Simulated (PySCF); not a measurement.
Species: C6H7F3P (charge +1).
Numbering: `[F:1][C:2]([F:3])([F:4])[CH:5]1[CH:6]=[CH:7][PH2+:8][CH:9]=[CH:10]1` (hydrogens: H11 on C5; H12 on C6; H13 on C7; H14, H15 on P8; H16 on C9; H17 on C10)

Torsions of this conformer, `[F:1][C:2]([F:3])([F:4])[CH:5]1[CH:6]=[CH:7][PH2+:8][CH:9]=[CH:10]1`: F1–C2–C5–C6 66°.

The closed-shell ground state was solved at several levels (PySCF, density fitting, gas phase, non-relativistic). Geometry: PBE0-D3(BJ)/def2-SVP; no solvent, vibrations or thermal averaging.

| level | basis functions | total energy (Eh) | HOMO (eV) | LUMO (eV) | gap (eV) |
| --- | --- | --- | --- | --- | --- |
| mPW1PW91/pcSseg-1 | 212 | -873.2690 | -13.20 | -6.10 | 7.10 |
| PBE0/pcSseg-1 | 212 | -872.6928 | -13.16 | -6.07 | 7.09 |

What might CAM-B3LYP/def2-SVPD (269 basis functions) give for the same quantities?

Total energy -872.7816 Eh, HOMO -14.44 eV, LUMO -4.87 eV, gap 9.57 eV.

Wall time of the runs with 17 atoms in the input: mPW1PW91/pcSseg-1 NMR shielding, 28 s; PBE0/pcSseg-1 NMR shielding, 31 s; TDDFT CAM-B3LYP/def2-SVPD, 3.5 min. They ran on one thread of Intel Xeon 6975P-C. Each time covers all that its run computed. The hosts were shared, so the times are rough.
